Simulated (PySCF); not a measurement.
$^{33}$S chemical shifts

No relativistic terms, a single conformation, fast rotation and ring inversion assumed for equivalent nuclei, no solvent model. GFN2-xTB structure; σ from GIAO-PBE0/pcSseg-1; PySCF 2.14.

Shieldings were converted by a linear fit to measured shifts: $^{33}$S: δ = 158.28 − 0.937σ (rms 33.3 ppm, 20 shifts vs sulfate, solution or neat liquid). Occasional misses reach two or three times the rms, and more in compound classes unlike the fitted ones.

Question: Give the $^{33}$S shifts of `C[SiH2][Si@@H](F)S[SiH3]`.

Answer: 
```json
{"compound": "C[SiH2][Si@@H](F)S[SiH3]", "environment": "sulfur bonded to 2 Si", "δ (ppm)": "-546"}
```

Question: Match the shifts -27, -247, -510, -565 ppm to `O=S(=O)(O)C=C1C=CC=C1`, `CC(C)(CN)[SiH2]S`, `CSc1ccpcn1`, `C[SiH2]S[Si@H](F)[SiH3]`.

Answer: -27: O=S(=O)(O)C=C1C=CC=C1 (sulfonyl sulfur); -247: CSc1ccpcn1 (sulfide sulfur); -510: C[SiH2]S[Si@H](F)[SiH3] (sulfur bonded to 2 Si); -565: CC(C)(CN)[SiH2]S (sulfur bonded to Si, H).

Time and hardware: 5 timed runs behind this (PBE0/pcSseg-1 NMR shielding; inputs of 14 to 20 atoms) took 28 to 70 s of wall time each (median 41 s), on one thread of Arm Neoverse N1 or Intel Xeon at 2.7 GHz (where recorded). Some hosts were shared with other jobs, which can slow a run.
